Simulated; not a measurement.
Values are calculated unless marked as measured or tabulated.
Question: Lr, 103 electrons, occupied as [Rn] 5f13 7s2 7p2 (not the ground configuration). Level of theory: Dirac Kohn-Sham, PBE, spin-unpolarised, spherical densities, finite nucleus; open shells are shared between the two j in proportion to 2j + 1; Fermi nuclear charge, rms radius 5.95 fm (estimated from 0.836 A^(1/3) + 0.57 fm) (a radial shooting solver on a logarithmic mesh with Libxc functionals). Some entries of the table are withheld. Estimate them.

orbital,occ.,eigenvalue (Ry),<r> (bohr),<1/r> (bohr^-1)
1s1/2,2,-11264.59,0.01143,152.6
2s1/2,2,-2201.284,0.04704,39.72
2p1/2,2,-2135.311,0.03733,39.87
2p3/2,4,-1633.319,0.04918,26.01
3s1/2,2,-575.4855,0.1234,14.21
3p1/2,2,-544.2873,0.1149,(1)
3p3/2,4,-425.2663,0.1361,(2)
3d3/2,4,-376.2794,0.1165,10.38
3d5/2,6,-353.9721,0.1225,9.735
4s1/2,2,-156.4301,0.2656,6.091
4p1/2,2,-141.6803,(3),5.992
4p3/2,4,-108.9435,(4),4.733
4d3/2,4,(5),0.2947,4.562
4d5/2,6,(6),0.3059,4.334
4f5/2,6,-49.49280,(7),4.103
4f7/2,8,-47.88040,(8),4.018
5s1/2,2,-37.22724,0.5359,(9)
5p1/2,2,-30.99562,0.5498,2.671
5p3/2,4,-22.29218,0.6324,2.184
5d3/2,4,-13.18063,0.6854,1.968
5d5/2,6,-11.90273,0.7129,1.875
6s1/2,2,-5.88209,1.163,1.169
6p1/2,2,-3.94160,1.279,1.050
6p3/2,4,-2.50297,1.538,0.8414
5f5/2,5.57143,-1.74491,0.9472,1.396
5f7/2,7.42857,-1.54088,0.9760,1.355
7s1/2,2,-0.62849,3.085,0.4097
7p1/2,0.666667,-0.29542,3.885,0.3224
7p3/2,1.33333,-0.18093,4.786,0.2599

Answer: 
(1) 3p1/2 <1/r> (bohr^-1): 14.16
(2) 3p3/2 <1/r> (bohr^-1): 10.47
(3) 4p1/2 <r> (bohr): 0.2620
(4) 4p3/2 <r> (bohr): 0.3018
(5) 4d3/2 eigenvalue (Ry): -85.75174
(6) 4d5/2 eigenvalue (Ry): -80.04742
(7) 4f5/2 <r> (bohr): 0.2872
(8) 4f7/2 <r> (bohr): 0.2925
(9) 5s1/2 <1/r> (bohr^-1): 2.781

Timing: the calculation behind this took 0.25 s on one thread (processor not recorded).
